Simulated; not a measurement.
Values are calculated unless marked as measured or tabulated.
Effect of the nuclear size on neutral bohrium, [Rn] 5f14 6d5 7s2. Code: a radial shooting solver on a logarithmic mesh with Libxc functionals. Model: Dirac Kohn-Sham, exchange-only LDA, spin-unpolarised, spherical densities, finite nucleus; open shells fill j = l - 1/2 first; Fermi nuclear charge, rms radius 5.97 fm. The rms radius is varied about that value; shifts are against it.

rms radius (fm)  total energy shift (eV)  density at nucleus (e/bohr^3)  1s1/2 shift (meV)  2s1/2 shift (meV)  6s1/2 shift (meV)  6p1/2 shift (meV)  7s1/2 shift (meV)  6d5/2 shift (meV)  7p1/2 (empty) shift (meV)
4.9997                              -490                      2.585e+07            -179000             -35900               -152              -12.1              -12.6               6.05                       1.36
5.6926                              -143                      2.324e+07             -52300             -10500              -44.3              -3.54              -3.66               1.76                      0.395
5.9733                                 0                      2.234e+07              0.000              0.000              0.000              0.000              0.000              0.000                      0.000
6.3317                               184                      2.129e+07              67400              13500               57.0               4.59               4.72              -2.27                     -0.509
6.7677                               411                      2.016e+07             150000              30100                127               10.3               10.5              -5.07                      -1.13

Slopes of the eigenvalues against <r^2> in GHz/fm^2, as finite differences over the two radii next to the reference (eigenvalue slopes, not the field-shift constants of lines): 1s1/2 3770000, 2s1/2 754000, 6s1/2 3190, 6p1/2 256, 7s1/2 264, 6d5/2 -127, 7p1/2 (empty) -28.4.

Time and hardware: 5 timed runs behind this took 0.25 s of wall time each, on one thread (processor not recorded).
